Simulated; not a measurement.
cis-Mn(MeOH)2(tfac)2 (C12H16F6MnO6), relaxed as a sextet with UKS PBE-D4/def2-SVP, starting from the GFN2-xTB geometry. Force threshold 0.03 eV/Å.

Single mean-field runs in def2-SVP are fitted with def2-universal-jkfit. The relaxation made no stability test and no search for a lower SCF solution. No other spin state of charge 0 was run.

Start:

```xyz
41

C     3.003   -2.223   -0.676
C    -1.268   -3.480    1.479
C    -0.630    1.121   -1.921
C    -0.854    2.562   -2.304
C    -1.550    0.162   -2.415
C    -1.486   -1.161   -2.023
C    -2.607   -2.083   -2.542
C     2.097    1.533    1.618
C     3.426    2.249    1.691
C     0.954    2.297    1.962
C    -0.339    1.811    1.884
C    -1.458    2.850    2.112
F    -2.382   -2.488   -3.805
F    -3.816   -1.500   -2.545
F    -2.721   -3.195   -1.801
F    -1.642    3.624    1.024
F    -1.201    3.691    3.127
F    -2.635    2.275    2.374
Mn    0.436   -0.711    0.389
O     1.800   -2.624   -0.025
O    -0.879   -2.143    1.764
O     0.333    0.838   -1.171
O    -0.624   -1.722   -1.286
O     2.083    0.339    1.246
O    -0.741    0.648    1.614
H     1.233   -3.057   -0.682
H     3.530   -3.099   -1.066
H     3.616   -1.735    0.080
H     2.800   -1.519   -1.489
H    -1.664   -1.632    2.004
H    -1.821   -3.903    2.323
H    -0.348   -4.045    1.335
H    -1.876   -3.538    0.574
H     0.052    3.135   -2.124
H    -1.649    2.975   -1.683
H    -1.152    2.645   -3.345
H    -2.356    0.485   -3.051
H     3.455    3.036    0.940
H     4.234    1.547    1.505
H     3.553    2.707    2.668
H     1.097    3.328    2.239
```

(1) Estimate the energy that the relaxation releases and the steps that it takes.

(2) Does the start keep its bonding?

(3) Predict the relaxed structure.

Answers

(1) 14.4 kcal/mol, in 25 steps; 2.1 min on 4 threads of AMD EPYC 7R13 on a shared host and a share (37 GiB) of an NVIDIA H100 80GB HBM3. No frequencies were taken in this run, so the end may be a saddle point.

(2) By distances, no bond broke or formed. The bond that changes most is Mn19–O21, from 2.38 to 2.23 Å (atoms count from 1).

(3) 
```xyz
41

C     2.968   -1.856   -1.035
C    -1.312   -3.269    1.561
C    -0.496    1.033   -1.884
C    -0.624    2.486   -2.279
C    -1.497    0.106   -2.318
C    -1.515   -1.233   -1.917
C    -2.623   -2.158   -2.450
C     2.019    1.390    1.713
C     3.379    2.033    1.873
C     0.854    2.175    1.969
C    -0.460    1.705    1.837
C    -1.618    2.698    2.058
F    -2.082   -3.218   -3.093
F    -3.473   -1.548   -3.304
F    -3.362   -2.645   -1.419
F    -2.230    2.952    0.870
F    -1.223    3.884    2.571
F    -2.546    2.177    2.886
Mn    0.410   -0.754    0.378
O     1.782   -2.350   -0.406
O    -0.586   -2.077    1.877
O     0.487    0.717   -1.142
O    -0.708   -1.822   -1.115
O     2.007    0.175    1.334
O    -0.853    0.536    1.508
H     1.131   -2.621   -1.092
H     3.552   -2.682   -1.495
H     3.573   -1.376   -0.244
H     2.734   -1.090   -1.807
H    -1.195   -1.385    2.215
H    -1.792   -3.691    2.469
H    -0.576   -4.002    1.182
H    -2.070   -3.097    0.770
H     0.382    2.928   -2.416
H    -1.109    3.025   -1.436
H    -1.239    2.637   -3.185
H    -2.291    0.460   -2.985
H     3.812    2.199    0.865
H     4.057    1.338    2.404
H     3.341    3.002    2.403
H     0.992    3.218    2.279
```
Bond lengths: 8 × C–C 1.40 to 1.54 Å; 6 × C–F 1.35 to 1.36 Å; 6 × C–O 1.27 to 1.43 Å; 6 × Mn–O 2.08 to 2.25 Å; 14 × C–H 1.10 to 1.11 Å; 2 × H–O 0.98 Å.
